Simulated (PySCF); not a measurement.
Point-charge models of `N#CC1C(=O)CCC1=O` against its computed dipole.

Coordinates (GFN2-xTB, Å) and charges (e) from the PBE0/pcSseg-1 density (PySCF):

```
atom       x       y       z  Mulliken      IAO  Hirshfeld  ESP-fitted
  N1   2.513   0.783   1.463   -0.2230  -0.2220    -0.2079     -0.4372
  C2   1.905   0.368   0.589   +0.1649  +0.1411    +0.0844     +0.3519
  C3   1.100  -0.147  -0.491   -0.3753  -0.2692    -0.0275     -0.2407
  C4   0.101   0.939  -0.897   +0.2848  +0.4024    +0.1811     +0.5468
  O5   0.300   1.789  -1.712   -0.3038  -0.3614    -0.2069     -0.4588
  C6  -1.160   0.727  -0.090   -0.2204  -0.3361    -0.0714     -0.2058
  C7  -1.084  -0.677   0.504   -0.2199  -0.3361    -0.0713     -0.2503
  C8   0.231  -1.279   0.064   +0.2844  +0.4024    +0.1811     +0.5633
  O9   0.552  -2.427   0.123   -0.3041  -0.3617    -0.2070     -0.4622
 H10   1.758  -0.462  -1.305   +0.2075  +0.2134    +0.0830     +0.1460
 H11  -1.190   1.501   0.680   +0.1815  +0.1847    +0.0675     +0.1087
 H12  -2.031   0.875  -0.728   +0.1709  +0.1788    +0.0637     +0.1057
 H13  -1.095  -0.669   1.596   +0.1811  +0.1848    +0.0676     +0.1188
 H14  -1.902  -1.322   0.182   +0.1715  +0.1791    +0.0639     +0.1139
```

Form Σ q r in debye for every column and set it beside the full dipole.

The full density gives (-3.94, -0.53, -0.68) D, 4.03 D in size; dipole vectors point from the negative to the positive end.

```tsv
scheme	μx	μy	μz	size (D)	share of the full size (%)	angle to the full dipole (°)
Mulliken	-5.06	0.03	0.76	5.11	127	20
IAO	-3.63	-0.14	0.17	3.64	90	13
Hirshfeld	-2.92	-0.34	-0.39	2.96	74	2
ESP-fitted	-3.96	-0.50	-0.63	4.04	100	1
```

Which set comes closest?

Length of the difference vector: ESP-fitted 0.06 D, IAO 0.98 D, Hirshfeld 1.08 D, Mulliken 1.91 D. Closest: ESP-fitted. The schemes that divide the density aren't constrained to reproduce the dipole.

What is left for the Hirshfeld atoms' own dipoles?

The shares of the density sum to the whole, so what Σ q r misses lies in dipoles about the nuclei. The atomic dipoles sum to (-3.94, -0.53, -0.68) − (-2.92, -0.34, -0.39) = (-1.02, -0.19, -0.29) D, 1.08 D in size.

With the origin at the mean of the coordinates, (0.000, 0.000, -0.002) Å, which are the largest single terms, by size, of the Mulliken dipole along the direction of the full one?

N1 +3.00, C3 +1.75, H14 +1.65, H12 +1.64, C2 -1.59 D; all 14 atoms together +4.81 D. The single terms depend on the origin, their sum doesn't.

Give the size of the full dipole in other units.

4.03 D = 1.586 au = 0.839 e·Å = 13.44 × 10⁻³⁰ C·m.

Isolated species at its GFN2-xTB geometry (one conformer only).

Cost: the PBE0/pcSseg-1 NMR shielding run behind this (14 atoms in its input) took 49 s of wall time on one thread of Intel Xeon at 2.5 GHz, with a peak memory of 0.79 GiB. The host was shared with other jobs, which can slow a run.
